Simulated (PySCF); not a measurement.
Choosing a molecule for a target property.

All species are isolated and taken at one optimised geometry, non-relativistic unless stated. Electronic properties by PySCF.

The conformers computed, where there is a choice (atom-mapped SMILES and torsion angles):
- `[CH3:1][S:2][Si@H:3]([F:4])[CH2:5][SiH3:6]`: C1–S2–Si3–F4 -49°, S2–Si3–C5–Si6 -179°
- `[CH3:1][S:2][SiH2:3][C@H:4]([F:5])[SiH3:6]`: C1–S2–Si3–C4 63°, S2–Si3–C4–F5 -67°
- `[CH3:1][CH2:2][P@@H+:3]([CH3:4])[CH2:5][PH2:6]`: C1–C2–P3–C4 -174°, C2–P3–C5–P6 -52°, H–P6–C5–P3 174°, H–P6–C5–P3 -93°
- `[CH3:1][C@H:2]([F:3])[SiH2:4][S:5][SiH3:6]`: C1–C2–Si4–S5 54°, C2–Si4–S5–Si6 52°
- `[CH3:1][Si@@H:2]([F:3])[S:4][CH2:5][SiH3:6]`: C1–Si2–S4–C5 -153°, Si2–S4–C5–Si6 -81°
- `[CH:1]#[C:2][Si@H:3]([PH2:4])[Si:5]([F:6])([F:7])[F:8]`: C2–Si3–Si5–F6 64°, H–P4–Si3–C2 -51°, H–P4–Si3–C2 42°

Question: Wanted: HOMO energy between -10 eV and -8.8 eV (wB97X-D/def2-SVPD) and HOMO–LUMO gap below 11.4 eV (wB97X-D/def2-SVPD), at GFN2-xTB geometries. Which candidate meets both?
A. `CS[SiH2][C@H](F)[SiH3]`
B. `[SiH3][C@@H]1C[PH2+]1`
C. `CC[P@@H+](C)CP`
D. `CS[Si@H](F)C[SiH3]`

Answer: D. Computed values:
| species | HOMO energy | HOMO–LUMO gap |
| --- | --- | --- |
| [SiH3][C@@H]1C[PH2+]1 | -15.64 eV | 11.57 eV |
| CC[P@@H+](C)CP | -13.64 eV | 11.29 eV |
| CS[Si@H](F)C[SiH3] | -8.91 eV | 10.55 eV |
| CS[SiH2][C@H](F)[SiH3] | -8.66 eV | 10.16 eV |

Question: Wanted: electronic spatial extent ⟨r²⟩ about the centre of nuclear charge above 1520 bohr² (wB97X-D/def2-SVPD) and lowest singlet excitation below 6.9 eV (TDDFT wB97X-D/def2-SVPD), at GFN2-xTB geometries. Which candidate meets both?
A. `[SiH3][C@@H]1C[PH2+]1`
B. `C[Si@@H](F)SC[SiH3]`
C. `CC[P@@H+](C)CP`
D. `CS[Si@@H](C[SiH3])F`
E. `CS[SiH2][C@H](F)[SiH3]`
F. `[C@H]([SiH2]S[SiH3])(F)C`

Answer: D. Computed values:
| species | electronic spatial extent ⟨r²⟩ about the centre of nuclear charge | lowest singlet excitation |
| --- | --- | --- |
| [SiH3][C@@H]1C[PH2+]1 | 577 bohr² | 6.97 eV |
| CC[P@@H+](C)CP | 1066 bohr² | 6.80 eV |
| [C@H]([SiH2]S[SiH3])(F)C | 1210 bohr² | 6.08 eV |
| C[Si@@H](F)SC[SiH3] | 1395 bohr² | 5.37 eV |
| CS[SiH2][C@H](F)[SiH3] | 1491 bohr² | 5.68 eV |
| CS[Si@@H](C[SiH3])F | 1552 bohr² | 5.81 eV |

Question: Wanted: smallest rotational constant between 0.7 GHz and 0.8 GHz (GFN2-xTB) and dipole moment below 3 D (wB97X-D/def2-SVPD), at GFN2-xTB geometries. Which candidate meets both?
A. `C#C[Si@H](P)[Si](F)(F)F`
B. `C[C@H](F)[SiH2]S[SiH3]`
C. `C[Si@@H](F)SC[SiH3]`
D. `CS[Si@H](F)C[SiH3]`

Answer: D. Computed values:
```
                species  smallest rotational constant  dipole moment
C#C[Si@H](P)[Si](F)(F)F                     0.616 GHz         3.83 D
     CS[Si@H](F)C[SiH3]                     0.737 GHz         0.80 D
    C[Si@@H](F)SC[SiH3]                     0.873 GHz         0.56 D
 C[C@H](F)[SiH2]S[SiH3]                     1.068 GHz         1.38 D
```

Run times: 7 timed runs behind this (TDDFT wB97X-D/def2-SVPD; inputs of 12 to 19 atoms) took 46 to 97 s of wall time each (median 64 s), on one thread of various Arm Neoverse processors (where recorded). Some hosts were shared, so the times are rough.
